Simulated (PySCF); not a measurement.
This PySCF input asks for the NMR shieldings of SMILES F/[C](=C\C(C)=O)[GeH2][F], C4H6F2GeO; the geometry comes from GFN2-xTB.

```python
import basis_set_exchange as bse
import numpy as np
from pyscf import gto, dft
from pyscf.prop import nmr

atoms = """
C    -2.606276   -0.068177   -0.015832
C    -1.469376   -0.084415    0.974345
O    -1.630821   -0.149059    2.167509
C    -0.134024   -0.013493    0.329096
C     1.038223    0.009427    0.964502
F     1.119505   -0.032038    2.300491
Ge    2.809360    0.102616    0.108715
F     2.393531    0.158300   -1.587169
H    -2.515894   -0.917664   -0.690148
H    -3.557105   -0.117021    0.507543
H    -2.560946    0.842033   -0.610703
H    -0.103721    0.025982   -0.750458
H     3.567526    1.379493    0.332731
H     3.649340   -1.136456    0.227237
"""
names = dict.fromkeys(["C", "O", "F", "Ge", "H"], "pcSseg-1")
basis = {el: gto.basis.parse(bse.get_basis(n, elements=[el], fmt="nwchem")) for el, n in names.items()}
mol = gto.M(atom=atoms, basis=basis, charge=0, verbose=0)
mf = dft.RKS(mol, xc="PBE0")
mf.grids.level = 2
mf.grids.alignment = dft.numint.BLKSIZE   # the property module wants whole blocks of grid points
mf.conv_tol = 1e-9
mf.kernel()

calc = nmr.RKS(mf)   # GIAO
C = mf.mo_coeff
Co = C[:, mf.mo_occ > 0]
resp = mf.gen_response(singlet=True, hermi=2)
def vind(x):   # induced exchange potential for any number of trial vectors
    d = np.einsum("pi,xij,qj->xpq", C, 2 * x.reshape(-1, C.shape[1], Co.shape[1]), Co, optimize=True)
    return np.einsum("xpq,pi,qj->xij", resp(d - d.transpose(0, 2, 1)), C, Co, optimize=True).ravel()
mo1, _ = nmr.rhf.solve_mo1(calc, with_cphf=vind)
sigma = calc.kernel(mo1)
for i, s in enumerate(sigma):   # ppm
    w = np.linalg.eigvalsh((s + s.T) / 2)
    print("%2d %-2s iso %8.1f  s11 %8.1f  s22 %8.1f  s33 %8.1f" % (i, mol.atom_pure_symbol(i), w.mean(), *w))
```

Problem. Give the expected output.

Solution. 
```
 0 C  iso    151.7  s11    130.2  s22    135.0  s33    190.1
 1 C  iso     -7.3  s11   -102.8  s22    -17.1  s33     98.0
 2 O  iso   -344.9  s11   -962.8  s22   -422.0  s33    350.2
 3 C  iso     62.2  s11    -51.5  s22     96.1  s33    142.1
 4 C  iso      5.5  s11    -73.0  s22     28.1  s33     61.6
 5 F  iso    250.7  s11     79.5  s22    202.5  s33    469.9
 6 Ge iso   1366.1  s11   1219.5  s22   1364.6  s33   1514.2
 7 F  iso    432.9  s11    396.5  s22    419.9  s33    482.5
 8 H  iso     29.4  s11     26.4  s22     29.3  s33     32.4
 9 H  iso     29.7  s11     26.5  s22     27.9  s33     34.7
10 H  iso     29.4  s11     26.4  s22     29.3  s33     32.4
11 H  iso     25.4  s11     20.8  s22     22.9  s33     32.3
12 H  iso     26.1  s11     19.9  s22     21.3  s33     37.2
13 H  iso     26.1  s11     19.9  s22     21.3  s33     37.2
```

These numbers come from an equivalent density-fitted implementation of the same equations, which agrees with the script to about 0.01 ppm for H and up to a few tenths of a ppm for heavy atoms, so last digits may differ.

Relativistic effects, spin–orbit coupling among them, are left out; they matter for Ge and for the light atoms bonded to it.

Size and cost of the density-fitted run: 190 basis functions, 56 s wall time on 1 thread of an Arm Neoverse N1, shared host; peak memory 0.98 GiB.
